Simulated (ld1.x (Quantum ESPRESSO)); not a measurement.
# PW91 RRKJ dataset for B, non-relativistic all-electron reference.

ld1.x (Quantum ESPRESSO) 7.5 was run on this input:

```
&input
   title='B', zed=5., rel=0, dft='PW91', iswitch=3,
   config='[He] 2s2 2p1 3d-2',
   nld=3, rlderiv=2.70, eminld=-3.0, emaxld=5.0, deld=0.02
 /
 &inputp
   pseudotype=2, tm=.false., rho0=0.001, lloc=1,
   nlcc=.true., new_core_ps=.true., rcore=0.65,
   file_pseudopw='B.UPF', file_wfcaegen='ae.wfc', file_wfcncgen='nc.wfc', file_beta='beta', file_chi='chi'
 /
3
2S  1  0   2.00   0.00  1.05  1.05  0.0
3D  3  2  -2.00   0.15  2.50  2.50  0.0
2P  2  1   1.00   0.00  2.45  2.45  0.0
 &test
   configts(1)='2s2 2p1'
 /
```

Command:

```bash
ld1.x < B.in > B.out
```

Resulting log (shortened: banner, matrices, multipoles, cross overlaps and the repeated all-electron block are left out):

```
[... start of the log left out ...]
     Etot =     -49.240232 Ry,     -24.620116 Ha,    -669.947489 eV

     Ekin =      49.037726 Ry,      24.518863 Ha,     667.192256 eV
     Encl =    -113.761715 Ry,     -56.880858 Ha,   -1547.806986 eV
     Eh   =      23.131502 Ry,      11.565751 Ha,     314.720120 eV
     Exc  =      -7.647746 Ry,      -3.823873 Ha,    -104.052879 eV

     normalization and overlap integrals

     s(1S/1S) =  1.000000  <r> =   0.3294  <r2> =    0.1474  r(max) =   0.2103
     s(2S/2S) =  1.000000  <r> =   1.9503  <r2> =    4.5927  r(max) =   1.5152
     s(2P/2P) =  1.000000  <r> =   2.3056  <r2> =    6.9366  r(max) =   1.5731

     ------------------------ End of All-electron run ------------------------

     --------------------- Generating NC pseudopotential ---------------------

      Generating local pot.: lloc=1, matching radius rcloc =   2.4500

      Computing core charge for nlcc:

       r > 0.66 : true rho core
      Core charge pseudized with two Bessel functions
      Integrated core pseudo-charge :   1.09
     Message from routine compute phi:
     negative determinant

      ld=   0.928299 f2ae  1.621718 faenor  0.113692
           0        1060        1059   101.04460849136581

 %%%%%%%%%%%%%%%%%%%%%%%%%%%%%%%%%%%%%%%%%%%%%%%%%%%%%%%%%%%%%%%%%%%%%%%%%%%%%%
     Error in routine compute_chi (1):
     n is too large
 %%%%%%%%%%%%%%%%%%%%%%%%%%%%%%%%%%%%%%%%%%%%%%%%%%%%%%%%%%%%%%%%%%%%%%%%%%%%%%

     stopping ...
```

The run stopped because the Bessel-function wave could not be built (negative determinant in compute_phi), and the routine for χ then failed on it.

The run took about 0.05 s on one core of a shared server CPU.
